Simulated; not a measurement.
Consider the cleavage of the Si–Sb bond: `B[SiH2][SbH][CH3]` + NH₃ → `B[SiH2]N` + `[CH3][SbH2]`.

Gas-phase electronic energies from the program, PBE0-D4/def2-TZVP geometries. CBS: MP2 limit from def2 TZ/QZ plus the TZ coupled-cluster correction, frozen cores. This one scheme is used for every species. Functionals use def2-TZVPP. Elements past krypton have def2 core potentials. For Sb outer-core shells are correlated without core-valence functions, which leaves a few kJ/mol of doubt a bond. One conformer a species, not always the lowest. Close contacts that the SMILES don't draw, and that count in the energies: H···B 1.38 Å in `B[SiH2][SbH][CH3]`.

| level | ΔE (kJ/mol) |
| --- | --- |
| LC-ωPBE | 34.0 |
| CCSD/def2-TZVPP | 19.4 |

Problem. What does CCSD(T)/CBS give? (Estimate.)

Solution. Computed: +45.8 kJ/mol. The listed levels differ from it by -11.8, -26.4 kJ/mol.

Problem. What do rigid-rotor, harmonic-oscillator terms from PBE0-D4/def2-TZVP frequencies (298.15 K, 1 bar) make of the CCSD(T)/CBS value? (Best estimate.)

Solution. The calculation gave: ΔZPE = -12.5 kJ/mol, ΔH = +32.6 kJ/mol, ΔS = 35 J/(mol·K), ΔG = +22.1 kJ/mol.

Largest T1 diagnostic among the species: 0.014.

In def2-TZVPP, CCSD(T) changes the Hartree–Fock value by +93.9 kJ/mol (the triples alone add +16.3 kJ/mol) and MP2 changes it by +110.7 kJ/mol. The D4 term adds +12.9 kJ/mol with B3LYP and +7.0 kJ/mol with PBE0; it sums over pairs of atoms, weighted by their polarisabilities, and B3LYP, whose exchange is more repulsive, gets the larger term. At CCSD(T), def2-SVP lies −12.5 kJ/mol from the extrapolated value and def2-TZVPP −10.1 kJ/mol.

B3LYP here is the variant with VWN-RPA as its local correlation; programs differ in this.

CCSD(T)/CBS has its own doubt, a few kJ/mol and more with outer-core shells, so smaller differences from it don't rank the levels.

Wall times of runs on species here (4 to 12 atoms): CCSD(T)/def2-SVP single point (4 runs), 0.51 to 7.5 s each; LC-wPBE/def2-TZVPP single point (3 runs), 0.75 to 3.2 s each; PBE0-D4/def2-TZVPP single point (4 runs), 0.46 to 3.6 s each; PBE0-D4/def2-TZVP relaxation (4 runs), 2.4 to 33 s each; CCSD(T)/def2-TZVPP single point (4 runs), 1.6 s to 4.1 min each; PBE0-D4/def2-TZVP vibrational analysis (4 runs), 7.5 s to 3.1 min each. They ran on 2 to 4 threads of AMD EPYC 7R13 or Arm Neoverse V1 (where recorded). Some hosts were shared, and the program was a development build.
